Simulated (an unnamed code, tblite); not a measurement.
Forces on Cu(C2H4)(vinyl) (C4H7Cu) at its r2SCAN-D4/def2-SVP geometry. Total charge 0; singlet.

The xTB rows come from tblite.

GFN1-xTB (tblite), largest force 0.99 eV/Å:

```xyz
12
positions Å, forces eV/Å
Cu   -0.090   -0.223    0.195   -0.405   -0.056    0.021
C    -2.054    0.218    0.589   -0.082   -0.216   -0.255
C    -1.983   -0.683   -0.447   -0.113    0.216    0.244
H    -2.215   -0.112    1.622   -0.083    0.132   -0.397
H    -2.142    1.295    0.403   -0.111   -0.407    0.068
H    -2.013   -0.353   -1.493   -0.132   -0.133    0.384
H    -2.086   -1.760   -0.273   -0.104    0.405   -0.083
C     1.801   -0.194    0.303    0.948    0.241   -0.154
C     2.578    0.649   -0.410    0.091   -0.159    0.151
H     2.363   -0.879    0.963    0.134    0.248   -0.217
H     2.162    1.388   -1.110    0.249   -0.302    0.291
H     3.678    0.655   -0.341   -0.393    0.030   -0.053
```

GFN2-xTB (tblite), largest force 1.03 eV/Å:

```
Cu -0.317 -0.102 0.063
C 0.197 -0.041 -0.039
C 0.196 0.050 0.065
H -0.102 0.151 -0.469
H -0.134 -0.477 0.075
H -0.160 -0.150 0.449
H -0.127 0.476 -0.093
C 0.670 0.598 -0.496
C 0.012 -0.381 0.346
H 0.047 0.242 -0.217
H 0.221 -0.400 0.378
H -0.502 0.033 -0.063
```

r2SCAN-D4/def2-TZVP (unnamed code), largest force 0.37 eV/Å:

```
Cu 0.031 -0.021 0.022
C -0.056 -0.013 -0.017
C -0.056 0.012 0.012
H 0.061 0.099 -0.339
H 0.037 -0.352 0.051
H 0.016 -0.098 0.343
H 0.042 0.353 -0.047
C 0.335 0.107 -0.077
C -0.013 -0.022 0.020
H -0.182 0.206 -0.200
H 0.123 -0.258 0.242
H -0.337 -0.013 -0.010
```

Wall times with 12 atoms in the input: r2SCAN-D4/def2-TZVP single point in the unnamed code, 6.5 s on 2 threads, on AMD EPYC 7R13. The hosts were shared, and the unnamed code was a development build.
